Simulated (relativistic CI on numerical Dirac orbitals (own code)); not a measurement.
## Inner-shell lines of Cm63+

Calculated at this level of theory: Dirac-Coulomb-Breit CI, KLI orbitals optimised for each configuration, QED by a radiative potential, unscaled Slater integrals (own radial code, finite nucleus).

Configurations in the expansion (outside the closed core 1s2 2s2 3s2 3p6 3d10): 2p6 4s2 4p3, 2p5 4s2 4p3 4d, 2p5 4s2 4p3 5s, 2p5 4s2 4p3 5d, 2p6 4s 4p4, 2p5 4s 4p4 5s. Levels of other configurations are missing.

The table holds the strongest lines. The upper levels have an inner-shell vacancy. Auger decay, open to those above the ionisation limit, is not computed, and radiative decays to configurations outside the model are missing too. Absolute energies can be off by a few tenths of a per cent, so close lines can change order. LS names give the leading component, which can be well under half, for lower levels too. Brackets number the levels in order of energy.

```
 E (eV)                        Upper                    Lower   A (s⁻¹)  gA (s⁻¹)
18840.5   2p5 4s2 4p3 4d 2D_5/2 [34]  2p6 4s2 4p3 2P°_3/2 [1]  1.41e+15  8.45e+15
18840.5   2p5 4s2 4p3 4d 4D_7/2 [93]  2p6 4s2 4p3 2D°_5/2 [3]  4.27e+14  3.41e+15
18840.9   2p5 4s2 4p3 4d 4P_5/2 [87]  2p6 4s2 4p3 4S°_3/2 [2]  1.60e+15  9.61e+15
18842.5   2p5 4s2 4p3 4d 2F_7/2 [95]  2p6 4s2 4p3 2D°_5/2 [3]  1.00e+15  8.00e+15
18848.2  2p5 4s2 4p3 4d 2D_3/2 [109]  2p6 4s2 4p3 2P°_1/2 [4]  8.95e+14  3.58e+15
18848.7  2p5 4s2 4p3 4d 2D_5/2 [100]  2p6 4s2 4p3 2D°_5/2 [3]  5.76e+14  3.46e+15
18849.3  2p5 4s2 4p3 4d 2D_5/2 [139]  2p6 4s2 4p3 2P°_3/2 [8]  1.85e+15  1.11e+16
18852.1   2p5 4s2 4p3 4d 2P_3/2 [96]  2p6 4s2 4p3 4S°_3/2 [2]  7.23e+14  2.89e+15
18853.2   2p5 4s2 4p3 4d 2P_3/2 [38]  2p6 4s2 4p3 2P°_3/2 [1]  1.20e+15  4.81e+15
18854.2  2p5 4s2 4p3 4d 2D_3/2 [113]  2p6 4s2 4p3 2P°_1/2 [4]  7.47e+14  2.99e+15
18855.6   2p5 4s2 4p3 4d 4P_1/2 [39]  2p6 4s2 4p3 2P°_3/2 [1]  1.48e+15  2.97e+15
18858.9  2p5 4s2 4p3 4d 2D_3/2 [109]  2p6 4s2 4p3 2D°_5/2 [3]  6.12e+14  2.45e+15
18864.8  2p5 4s2 4p3 4d 2D_5/2 [112]  2p6 4s2 4p3 2D°_5/2 [3]  7.04e+14  4.23e+15
18864.9  2p5 4s2 4p3 4d 2D_3/2 [113]  2p6 4s2 4p3 2D°_5/2 [3]  7.02e+14  2.81e+15
20383.1  2p5 4s2 4p3 5d 2P_3/2 [193]  2p6 4s2 4p3 2P°_3/2 [1]  5.90e+14  2.36e+15
20387.5  2p5 4s2 4p3 5d 2F_7/2 [281]  2p6 4s2 4p3 2D°_5/2 [3]  3.74e+14  2.99e+15
20390.2  2p5 4s2 4p3 5d 2D_5/2 [282]  2p6 4s2 4p3 2D°_5/2 [3]  6.44e+14  3.87e+15
20391.7  2p5 4s2 4p3 5d 2P_3/2 [283]  2p6 4s2 4p3 2D°_5/2 [3]  7.49e+14  3.00e+15
20405.6  2p5 4s2 4p3 5d 2F_7/2 [298]  2p6 4s2 4p3 2D°_5/2 [3]  3.75e+14  3.00e+15
23452.3  2p5 4s2 4p3 4d 2D_3/2 [362]  2p6 4s2 4p3 2P°_3/2 [1]  1.09e+15  4.38e+15
23455.0  2p5 4s2 4p3 4d 2D_5/2 [363]  2p6 4s2 4p3 2P°_3/2 [1]  1.34e+15  8.05e+15
23455.1  2p5 4s2 4p3 4d 4P_1/2 [364]  2p6 4s2 4p3 2P°_3/2 [1]  1.37e+15  2.75e+15
23455.2  2p5 4s2 4p3 4d 4P_1/2 [378]  2p6 4s2 4p3 4S°_3/2 [2]  1.31e+15  2.63e+15
23455.8  2p5 4s2 4p3 4d 2D_3/2 [383]  2p6 4s2 4p3 2P°_1/2 [4]  9.79e+14  3.91e+15
23457.2  2p5 4s2 4p3 4d 2D_3/2 [379]  2p6 4s2 4p3 4S°_3/2 [2]  1.22e+15  4.88e+15
23458.8  2p5 4s2 4p3 4d 2F_7/2 [382]  2p6 4s2 4p3 2D°_5/2 [3]  1.33e+15  1.07e+16
23463.2  2p5 4s2 4p3 4d 4G_5/2 [381]  2p6 4s2 4p3 4S°_3/2 [2]  4.83e+14  2.90e+15
23471.9  2p5 4s2 4p3 4d 2D_5/2 [384]  2p6 4s2 4p3 2D°_5/2 [3]  6.04e+14  3.63e+15
23472.5  2p5 4s2 4p3 4d 2P_3/2 [385]  2p6 4s2 4p3 2D°_5/2 [3]  6.24e+14  2.49e+15
23476.3  2p5 4s2 4p3 4d 2P_1/2 [390]  2p6 4s2 4p3 2P°_1/2 [4]  1.26e+15  2.51e+15
23480.2  2p5 4s2 4p3 4d 2D_5/2 [384]  2p6 4s2 4p3 4S°_3/2 [2]  5.40e+14  3.24e+15
25048.2  2p5 4s2 4p3 5d 2D_5/2 [479]  2p6 4s2 4p3 2D°_5/2 [3]  3.94e+14  2.36e+15
25048.8  2p5 4s2 4p3 5d 2D_5/2 [440]  2p6 4s2 4p3 2P°_3/2 [1]  5.36e+14  3.21e+15
25051.8  2p5 4s2 4p3 5d 2F_5/2 [477]  2p6 4s2 4p3 4S°_3/2 [2]  4.98e+14  2.99e+15
25066.1  2p5 4s2 4p3 5d 2F_7/2 [488]  2p6 4s2 4p3 2D°_5/2 [3]  3.29e+14  2.64e+15
```

Time and hardware: the calculation behind this needed 1.3 s on one thread (processor not recorded).
